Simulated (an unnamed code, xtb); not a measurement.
One start relaxed at several levels (xtb for GFN2-xTB, else the unnamed code in def2-TZVP with def2 ECPs; the unnamed code runs restricted): Au2Br2, start arrangement: linear.

```xyz
4

Au    -0.4203    -0.8909    -0.9377
Au     0.4203     0.8909     0.9377
Br    -1.2114    -2.5678    -2.7028
Br     1.2114     2.5678     2.7028
```
Charge 0, spin multiplicity 1.

The start has about D∞h symmetry, which a relaxation tends to keep; saddle points are then followed down their imaginary modes, and whether a run stops on one can hang on numerical noise. Bonds are judged by distance (1.2 times the sum of covalent radii, 1.32 for bridging hydrogen, 1.5 where pieces are held stiffly; atoms across a flat four-ring of two O, N, S or halogen bridges, and doubly bridged s-block atoms, are not joined).

```tsv
level	first stationary point	lowering from it (kcal/mol)	final structure	point group	Au–Au bonds (Å)	Au–Br bonds (Å)	lowest mode (cm⁻¹)	rough cost (core-s, shared machine)
GFN2-xTB	saddle of order 2 or more (46i, 46i, 20i, 20i cm⁻¹; values under 20i may be noise)	6.3	network as at the start; a trans-bent chain Br–Au–Au–Br	C2h	2.691	2.374	8	-
PBE0-D3(BJ)	saddle of order 2 or more (105i, 105i, 30i, 30i cm⁻¹; values under 40i may be noise)	24.6	network as at the start; a trans-bent chain Br–Au–Au–Br	C2h	2.590	2.343	3i	500
```

Spin–orbit coupling is left out, which matters for heavy atoms.
GFN2-xTB: Another start of this set ends 8.47 kcal/mol lower at this level (planar, 4 bonds (2 Au with 2 neighbours, 2 Br with 2 neighbours); D2h).
PBE0-D3(BJ): Another start of this set ends 15.6 kcal/mol lower at this level (planar, 4 bonds (1 Au with 2 neighbours, 1 Au with 3 neighbours, 1 Br with 1 neighbour, 1 Br with 2 neighbours); Cs).
